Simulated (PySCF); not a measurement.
C$_{6}$H$_{13}$ (SMILES CC[CH]CCC), doublet, at a GFN2-xTB geometry. Base run: PySCF with B3LYP/6-31G.

The PySCF input:
```python
from pyscf import gto, scf, dft, solvent

mol = gto.M(
    atom='''
C    -2.214453    0.797938    0.125554
C    -1.754177   -0.562609   -0.435624
C    -0.329035   -0.556043   -0.829787
C     0.749883   -1.067623    0.042241
C     1.964998   -0.129436    0.109949
C     1.615546    1.199133    0.767059
H    -1.644467    1.049077    1.016462
H    -2.064179    1.580486   -0.614414
H    -3.270221    0.761414    0.384630
H    -1.927905   -1.325603    0.327394
H    -2.381594   -0.793404   -1.302833
H    -0.054883   -0.103470   -1.768339
H     0.362829   -1.240506    1.049880
H     1.108415   -2.038932   -0.334800
H     2.333084    0.050130   -0.902331
H     2.762740   -0.617636    0.674385
H     0.824595    1.696064    0.210296
H     1.270787    1.040953    1.787052
H     2.484228    1.853274    0.796267
''',
    basis='6-31g',
    charge=0,
    spin=1,
    verbose=3,
)

mf = dft.UKS(mol)
mf.xc = 'b3lyp'
mf.kernel()
```

The base run was repeated with changes; each row names its change, and settings that it needs were set with it.

| change | ΔE vs base (kcal/mol) | dipole (D) |
|---|---|---|
| base | 0.000 | 0.05 |
| model = IEF-PCM; solvent = chloroform; vdw_scale = 1.4 | -0.160 | 0.07 |
| model = IEF-PCM; solvent = chloroform | -0.407 | 0.08 |
| model = IEF-PCM; solvent = n-hexane | -0.205 | 0.06 |
| model = IEF-PCM; solvent = chloroform; lebedev_order = 41 | -0.410 | 0.08 |
| model = IEF-PCM; solvent = chloroform; vdw_scale = 1.1 | -0.68 | 0.09 |
| model = ddCOSMO; solvent = chloroform | -0.175 | 0.08 |
| model = IEF-PCM; solvent = methanol | -0.563 | 0.09 |
| model = IEF-PCM; solvent = chloroform; lebedev_order = 11 | -0.390 | 0.08 |
| model = IEF-PCM; solvent = dimethylsulfoxide | -0.572 | 0.09 |
| model = IEF-PCM; solvent = chloroform; r_probe = 0.5 | -0.077 | 0.07 |
| model = SS(V)PE; solvent = chloroform | -0.405 | 0.08 |

The base is the gas phase, so ΔE is the electrostatic part of solvation at a fixed geometry, without cavity and dispersion terms.

Open shells are given as the SCF converged; they aren't shown to be the lowest states, and a large step between rows can be another state.
